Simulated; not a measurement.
Isolated molecules relaxed with PBE0-D4/def2-TZVP; ΔE leaves out vibrations. CBS: MP2 limit from def2 TZ/QZ plus the TZ coupled-cluster correction, frozen cores. Functionals use def2-TZVPP. B3LYP here is the variant with VWN-RPA as its local correlation; programs differ in this. For Ga outer-core shells are correlated without core-valence functions, which leaves a few kJ/mol of doubt a bond. Scalar relativity is left out up to krypton. Each species was taken in one conformer, which may not be the lowest.

`[F][GaH][SH]` + `CCOB(F)F` → `[F][Ga]([F])[SH]` + `CCOBF`  (redistribution)

Q: Is it downhill or uphill in electronic energy at CCSD(T)/CBS, and by how much? (Estimate.)

A: the program gave: Uphill: ΔE = +0.67 eV.

Q: What do these levels give: LDA (SPW92), B97M-V, B3LYP-D4, BLYP, MP2/def2-TZVPP, MP2/def2-QZVPP? (An estimate is asked.)

A: The calculation gave: LDA (SPW92) 0.83, B97M-V 0.80, B3LYP-D4 0.69, BLYP 0.61, MP2/def2-TZVPP 0.61, MP2/def2-QZVPP 0.61 eV.

Largest T1 diagnostic among the species: 0.014.

From PBE to PBE0 (25 % exact exchange), in def2-TZVPP and without D4, ΔE moves by +0.06 eV. Leaving LDA and LC-ωPBE aside and taking each functional with its dispersion term where it has one, the values, not all of them listed here, spread over 0.16 eV, from BLYP-D4 to B97M-V. LDA lies +0.17 eV from PBE without D4. In def2-TZVPP, CCSD(T) changes the Hartree–Fock value by −0.07 eV (the triples alone add −0.02 eV) and MP2 changes it by −0.12 eV.

Wall times of runs on species here (5 to 11 atoms): BLYP-D4/def2-TZVPP single point (4 runs), 1.4 to 3.2 s each; LC-wPBE/def2-TZVPP single point (2 runs), 3.2 to 4.2 s each; MP2/def2-QZVPP single point (3 runs), 11 to 38 s each; PBE0-D4/def2-TZVP vibrational analysis (4 runs), 53 s to 4.2 min each. They ran on 2 to 4 threads of Arm Neoverse N1 (where recorded). Some hosts were shared, so the times are rough. The program was a development build.
